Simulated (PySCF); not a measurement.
Highest harmonic wavenumber (cm⁻¹) of eight silicon and germanium compounds: PBE-D3(BJ) beside PBE0-D3(BJ), computed with PySCF for isolated molecules in the bases named; differences from unrounded values. The eight are the first of their class met in an unordered collection, after screening for sound electronic states; none was chosen by its value. Each level has its own optimised geometry.

```
molecule                                               basis  PBE0-D3(BJ)
--------------------------------------------------  --------  -----------
C2H9FSi2, SMILES C(C)[SiH2][SiH2]F                  def2-SVP         3146
C3H6F2Si, SMILES FC(F)=CC[SiH3]                     def2-SVP         3230
B(SiH3)3 (BH₉Si₃), SMILES [SiH3]B([SiH3])[SiH3]     def2-SVP         2225
Si(Cl)2(H)(NHMe) (CH₅Cl₂NSi), SMILES CN[SiH](Cl)Cl  def2-SVP         3637
C3H7ClSi, SMILES C/C=C/[SiH2]Cl                     def2-SVP         3168
C₂H₄F₂Si₂, SMILES [Si@@H](F)([SiH2]F)C#C            def2-SVP         3472
C2H9N3Si, SMILES C/C=N/[SiH](N)N                    def2-SVP         3739
H9NSi3, SMILES N([SiH3])[SiH2][SiH3]                def2-SVP         3600
```

**Question.** Estimate the PBE-D3(BJ) values and say how PBE-D3(BJ) differs from PBE0-D3(BJ) over the set. (An estimate is asked for; the answer gives what the named calculation found.)

**Answer.** 
```csv
molecule,PBE-D3(BJ),difference
"C2H9FSi2, SMILES C(C)[SiH2][SiH2]F",3057,-90
"C3H6F2Si, SMILES FC(F)=CC[SiH3]",3139,-91
"B(SiH3)3 (BH₉Si₃), SMILES [SiH3]B([SiH3])[SiH3]",2157,-67
"Si(Cl)2(H)(NHMe) (CH₅Cl₂NSi), SMILES CN[SiH](Cl)Cl",3511,-126
"C3H7ClSi, SMILES C/C=C/[SiH2]Cl",3075,-92
"C₂H₄F₂Si₂, SMILES [Si@@H](F)([SiH2]F)C#C",3388,-84
"C2H9N3Si, SMILES C/C=N/[SiH](N)N",3604,-135
"H9NSi3, SMILES N([SiH3])[SiH2][SiH3]",3485,-114
```
PBE-D3(BJ) lies below PBE0-D3(BJ) in 8 and above it in 0 of the eight; the mean signed difference is -100 and the largest -135 cm⁻¹.
